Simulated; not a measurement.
Molecular dynamics of CH2F2Mg

Input:

```yaml
crystal:
  periodic: [false, false, false]
  atoms:
    - { symbol: F, position_ang: [-1.363381, 0.869349, 0.065035] }
    - { symbol: C, position_ang: [0.047133, 0.788217, 0.11919] }
    - { symbol: Mg, position_ang: [0.22727, -1.284355, -0.180168] }
    - { symbol: F, position_ang: [0.259558, -3.027675, -0.437144] }
    - { symbol: H, position_ang: [0.455831, 1.457305, -0.658736] }
    - { symbol: H, position_ang: [0.373588, 1.197159, 1.091833] }
basis:
  gaussian: { orbitals: def2-SVP }
hamiltonian:
  xc: pbe0
md:
  timestep: 1.0
  n_steps: 100
  ensemble: nvt_langevin
  temperature: 100.0
  initial_velocities: maxwell_boltzmann
  seed: 587780
  friction: 0.02
scf:
  lower_state_search: "off"
```

Launched with:

```bash
$ dft run input.yaml --threads 1 --pin off --max-ram 2048MiB --backend cpu --events-out ev --progress --plain --runs-dir out
```

It starts from a relaxed structure.

Output, in part (one step line in 2, the closing report, with atoms numbered from 0):

```
md step     0: t =     0.00 fs  T =    83.3 K  F+E_penalty+E_count = -11932.41777458 eV  E_kin = 0.064630 eV  (14 SCF iters)
md step     2: t =     2.00 fs  T =    48.8 K  F+E_penalty+E_count = -11932.39018340 eV  E_kin = 0.037848 eV  (21 SCF iters)
md step     4: t =     4.00 fs  T =    52.6 K  F+E_penalty+E_count = -11932.39107957 eV  E_kin = 0.040792 eV  (21 SCF iters)
md step     6: t =     6.00 fs  T =    68.6 K  F+E_penalty+E_count = -11932.39468755 eV  E_kin = 0.053212 eV  (21 SCF iters)
md step     8: t =     8.00 fs  T =    39.8 K  F+E_penalty+E_count = -11932.35437747 eV  E_kin = 0.030890 eV  (21 SCF iters)
md step    10: t =    10.00 fs  T =    72.3 K  F+E_penalty+E_count = -11932.37904998 eV  E_kin = 0.056050 eV  (21 SCF iters)
md step    12: t =    12.00 fs  T =    59.1 K  F+E_penalty+E_count = -11932.36730477 eV  E_kin = 0.045866 eV  (22 SCF iters)
md step    14: t =    14.00 fs  T =    42.2 K  F+E_penalty+E_count = -11932.36599109 eV  E_kin = 0.032721 eV  (15 SCF iters)
md step    16: t =    16.00 fs  T =    70.7 K  F+E_penalty+E_count = -11932.39101702 eV  E_kin = 0.054802 eV  (21 SCF iters)
md step    18: t =    18.00 fs  T =    67.3 K  F+E_penalty+E_count = -11932.37356604 eV  E_kin = 0.052231 eV  (21 SCF iters)
md step    20: t =    20.00 fs  T =    77.4 K  F+E_penalty+E_count = -11932.39051811 eV  E_kin = 0.060058 eV  (21 SCF iters)
md step    22: t =    22.00 fs  T =   105.3 K  F+E_penalty+E_count = -11932.40082204 eV  E_kin = 0.081683 eV  (21 SCF iters)
md step    24: t =    24.00 fs  T =    67.1 K  F+E_penalty+E_count = -11932.37570424 eV  E_kin = 0.052017 eV  (14 SCF iters)
md step    26: t =    26.00 fs  T =   123.5 K  F+E_penalty+E_count = -11932.39578247 eV  E_kin = 0.095813 eV  (21 SCF iters)
md step    28: t =    28.00 fs  T =    93.6 K  F+E_penalty+E_count = -11932.37192846 eV  E_kin = 0.072626 eV  (22 SCF iters)
md step    30: t =    30.00 fs  T =    66.8 K  F+E_penalty+E_count = -11932.35289685 eV  E_kin = 0.051786 eV  (14 SCF iters)
md step    32: t =    32.00 fs  T =    79.6 K  F+E_penalty+E_count = -11932.36648815 eV  E_kin = 0.061752 eV  (22 SCF iters)
md step    34: t =    34.00 fs  T =    49.4 K  F+E_penalty+E_count = -11932.34182929 eV  E_kin = 0.038308 eV  (22 SCF iters)
md step    36: t =    36.00 fs  T =    53.2 K  F+E_penalty+E_count = -11932.34506365 eV  E_kin = 0.041229 eV  (14 SCF iters)
md step    38: t =    38.00 fs  T =    72.7 K  F+E_penalty+E_count = -11932.36226391 eV  E_kin = 0.056410 eV  (22 SCF iters)
md step    40: t =    40.00 fs  T =    57.4 K  F+E_penalty+E_count = -11932.35948271 eV  E_kin = 0.044517 eV  (15 SCF iters)
md step    42: t =    42.00 fs  T =    88.8 K  F+E_penalty+E_count = -11932.38426464 eV  E_kin = 0.068904 eV  (22 SCF iters)
md step    44: t =    44.00 fs  T =   110.7 K  F+E_penalty+E_count = -11932.39285115 eV  E_kin = 0.085855 eV  (21 SCF iters)
md step    46: t =    46.00 fs  T =    96.2 K  F+E_penalty+E_count = -11932.38827949 eV  E_kin = 0.074585 eV  (21 SCF iters)
md step    48: t =    48.00 fs  T =   126.9 K  F+E_penalty+E_count = -11932.39045318 eV  E_kin = 0.098427 eV  (21 SCF iters)
md step    50: t =    50.00 fs  T =   100.1 K  F+E_penalty+E_count = -11932.37805232 eV  E_kin = 0.077605 eV  (22 SCF iters)
md step    52: t =    52.00 fs  T =    67.7 K  F+E_penalty+E_count = -11932.36986068 eV  E_kin = 0.052516 eV  (14 SCF iters)
md step    54: t =    54.00 fs  T =    66.9 K  F+E_penalty+E_count = -11932.37336636 eV  E_kin = 0.051894 eV  (22 SCF iters)
md step    56: t =    56.00 fs  T =    79.7 K  F+E_penalty+E_count = -11932.36533124 eV  E_kin = 0.061822 eV  (22 SCF iters)
md step    58: t =    58.00 fs  T =    75.0 K  F+E_penalty+E_count = -11932.35415952 eV  E_kin = 0.058164 eV  (14 SCF iters)
md step    60: t =    60.00 fs  T =    86.5 K  F+E_penalty+E_count = -11932.37424418 eV  E_kin = 0.067118 eV  (22 SCF iters)
md step    62: t =    62.00 fs  T =    66.5 K  F+E_penalty+E_count = -11932.36362391 eV  E_kin = 0.051575 eV  (21 SCF iters)
md step    64: t =    64.00 fs  T =    75.7 K  F+E_penalty+E_count = -11932.37284862 eV  E_kin = 0.058748 eV  (21 SCF iters)
md step    66: t =    66.00 fs  T =   103.9 K  F+E_penalty+E_count = -11932.39061208 eV  E_kin = 0.080548 eV  (21 SCF iters)
md step    68: t =    68.00 fs  T =    75.8 K  F+E_penalty+E_count = -11932.36259840 eV  E_kin = 0.058793 eV  (21 SCF iters)
md step    70: t =    70.00 fs  T =    74.8 K  F+E_penalty+E_count = -11932.37133560 eV  E_kin = 0.058003 eV  (21 SCF iters)
md step    72: t =    72.00 fs  T =    74.3 K  F+E_penalty+E_count = -11932.36974825 eV  E_kin = 0.057624 eV  (21 SCF iters)
md step    74: t =    74.00 fs  T =    46.7 K  F+E_penalty+E_count = -11932.34757312 eV  E_kin = 0.036186 eV  (14 SCF iters)
md step    76: t =    76.00 fs  T =    71.3 K  F+E_penalty+E_count = -11932.37229483 eV  E_kin = 0.055286 eV  (21 SCF iters)
md step    78: t =    78.00 fs  T =    74.5 K  F+E_penalty+E_count = -11932.36709540 eV  E_kin = 0.057809 eV  (21 SCF iters)
md step    80: t =    80.00 fs  T =    70.9 K  F+E_penalty+E_count = -11932.36569081 eV  E_kin = 0.054979 eV  (14 SCF iters)
md step    82: t =    82.00 fs  T =    72.8 K  F+E_penalty+E_count = -11932.38451500 eV  E_kin = 0.056489 eV  (21 SCF iters)
md step    84: t =    84.00 fs  T =    58.4 K  F+E_penalty+E_count = -11932.37005042 eV  E_kin = 0.045276 eV  (21 SCF iters)
md step    86: t =    86.00 fs  T =    63.4 K  F+E_penalty+E_count = -11932.37891079 eV  E_kin = 0.049186 eV  (21 SCF iters)
md step    88: t =    88.00 fs  T =    58.7 K  F+E_penalty+E_count = -11932.38142873 eV  E_kin = 0.045524 eV  (21 SCF iters)
md step    90: t =    90.00 fs  T =    40.2 K  F+E_penalty+E_count = -11932.37475164 eV  E_kin = 0.031167 eV  (15 SCF iters)
md step    92: t =    92.00 fs  T =    48.6 K  F+E_penalty+E_count = -11932.38982145 eV  E_kin = 0.037665 eV  (15 SCF iters)
md step    94: t =    94.00 fs  T =    56.0 K  F+E_penalty+E_count = -11932.39785424 eV  E_kin = 0.043423 eV  (21 SCF iters)
md step    96: t =    96.00 fs  T =    61.9 K  F+E_penalty+E_count = -11932.39569223 eV  E_kin = 0.048038 eV  (14 SCF iters)
md step    98: t =    98.00 fs  T =    53.6 K  F+E_penalty+E_count = -11932.39269265 eV  E_kin = 0.041598 eV  (21 SCF iters)
md step   100: t =   100.00 fs  T =    53.7 K  F+E_penalty+E_count = -11932.38768721 eV  E_kin = 0.041610 eV  (21 SCF iters)
Total energy: -11932.38772721 eV, -438.5071609121 hartree
Atom 0 at    -1.478637     0.987980     0.223616 Å, force    -0.405996     0.133514    -0.237861 eV/Å
Atom 1 at    -0.095263     0.896404     0.153199 Å, force     0.569757    -0.517405     0.113728 eV/Å
Atom 2 at     0.222821    -1.213538    -0.081164 Å, force    -0.041294     0.452625     0.019882 eV/Å
Atom 3 at     0.437320    -2.914685    -0.448982 Å, force     0.012607    -0.201197     0.004032 eV/Å
Atom 4 at     0.305199     1.470638    -0.708265 Å, force    -0.296612     0.092026     0.133569 eV/Å
Atom 5 at     0.307434     1.352500     1.072874 Å, force     0.161538     0.040437    -0.033350 eV/Å
Dipole moment:     0.244528     0.331891     0.124468 e Å
```

The run went to its last step. The mean temperature of the second half is 32 % below the set value. A run of 0.1 ps of so small a system gives no equilibrium averages.

The same pairs are bonded in the first frame and the last. Pairs count as bonded within 1.25 times the sum of covalent radii (0.12 Å more for H–H).

Last frame:

```xyz
6
Properties=species:S:1:pos:R:3
F -1.479 0.988 0.224
C -0.095 0.896 0.153
Mg 0.223 -1.214 -0.081
F 0.437 -2.915 -0.449
H 0.305 1.471 -0.708
H 0.307 1.353 1.073
```

Run time: 3.8 min on 1 thread of Arm Neoverse N1 (shared host), peak memory 0.24 GiB.
